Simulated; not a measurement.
Coulomb parameter of the 6d shell of the bohrium ion Bh2+ in the model configuration [Rn] 5f14 6d4 7s1, as a second difference U = [E(n + 0.5) + E(n - 0.5) - 2 E(n)] / (0.5)^2 with all orbitals relaxed. "Bare": the charge of the atom changes with n. "Screened": the 7s shell takes up the change at fixed total charge, which measures U(6d,6d) + U(7s,7s) - 2 U(6d,7s). Method: scalar-relativistic Kohn-Sham, LDA (Slater exchange, Perdew-Wang correlation), spin-unpolarised, spherical densities, point nucleus; computed with a radial shooting solver on a logarithmic mesh with Libxc functionals.

| case | configuration | E - E(n) (eV) |
|---|---|---|
| start | [Rn] 5f14 6d4 7s1 | 0.000 |
| bare +0.5 | [Rn] 5f14 6d4.5 7s1 | -9.694 |
| bare -0.5 | [Rn] 5f14 6d3.5 7s1 | 12.250 |
| screened +0.5 | [Rn] 5f14 6d4.5 7s0.5 | 0.729 |
| screened -0.5 | [Rn] 5f14 6d3.5 7s1.5 | -0.622 |

U(bare) = 10.228 eV, U(screened by 7s) = 0.430 eV, against the Slater integral F0(6d,6d) = 12.498 eV with frozen orbitals.

Run times: 5 timed runs behind this took 0.27 to 0.28 s of wall time each (median 0.28 s), on one thread (processor not recorded).
